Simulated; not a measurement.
Xe2+, 52 electrons, occupied as [Kr] 4d10 5s2 5p4.

Method: scalar-relativistic Kohn-Sham, PBEsol, spin-polarised, spherical densities, finite nucleus; open shells are filled with parallel spins first (spin-orbit coupling, left out, can overturn this in heavy ions); Fermi nuclear charge, rms radius 4.7859 fm; computed with a radial shooting solver on a logarithmic mesh with Libxc functionals.

Energy parts (eV):
part                       energy
total                 -202527.808
kinetic                212951.436
electron-nucleus      -489181.115
Hartree                 78677.640
exchange-correlation    -4975.768

Orbitals (lengths in bohr, moments of r in powers of bohr):
| orbital | occ. | eigenvalue (eV) | <r^2> | <r> |
|---|---|---|---|---|
| 1s up | 1 | -34375.36 | 0.0009644 | 0.02667 |
| 1s down | 1 | -34375.27 | 0.0009644 | 0.02667 |
| 2s up | 1 | -5368.417 | 0.01550 | 0.1147 |
| 2s down | 1 | -5368.372 | 0.01550 | 0.1147 |
| 2p up | 3 | -4820.292 | 0.01229 | 0.1003 |
| 2p down | 3 | -4820.217 | 0.01229 | 0.1003 |
| 3s up | 1 | -1114.915 | 0.1074 | 0.3066 |
| 3s down | 1 | -1114.837 | 0.1074 | 0.3066 |
| 3p up | 3 | -937.8698 | 0.1075 | 0.3045 |
| 3p down | 3 | -937.7813 | 0.1075 | 0.3045 |
| 3d up | 5 | -675.0550 | 0.09333 | 0.2810 |
| 3d down | 5 | -674.9707 | 0.09332 | 0.2810 |
| 4s up | 1 | -218.5534 | 0.5801 | 0.7167 |
| 4s down | 1 | -218.3795 | 0.5799 | 0.7166 |
| 4p up | 3 | -162.4457 | 0.6663 | 0.7649 |
| 4p down | 3 | -162.2620 | 0.6653 | 0.7645 |
| 4d up | 5 | -80.6621 | 0.8965 | 0.8763 |
| 4d down | 5 | -80.3819 | 0.8895 | 0.8735 |
| 5s up | 1 | -40.0369 | 3.578 | 1.786 |
| 5s down | 1 | -38.4737 | 3.566 | 1.781 |
| 5p up | 3 | -27.3606 | 4.882 | 2.081 |
| 5p down | 1 | -25.7353 | 4.957 | 2.093 |

The highest occupied level is 5p down at -25.735 eV. Summed over all electrons, <r^2> = 42.73 bohr^2, which gives a Langevin (diamagnetic) susceptibility term of -33.8 x 10^-6 cm^3/mol. The density falls to 0.001 e/bohr^3 at r = 3.85 bohr. The spin density at the nucleus is -2.011 e/bohr^3 (1s -0.395, 2s 0.096, 3s 0.046, 4s 0.206, 5s -1.964). Spin moment in Bohr magnetons: 2. For comparison, the ionisation energy in NIST's Atomic Spectra Database is 31.05 eV (semi-empirical). In exact Kohn-Sham theory the highest level is minus the ionisation energy, but local and semilocal functionals leave it too shallow, through self-interaction and a potential that decays too fast; potentials with the right tail come closer.

The run behind this took 0.16 s of wall time on one thread (processor not recorded).
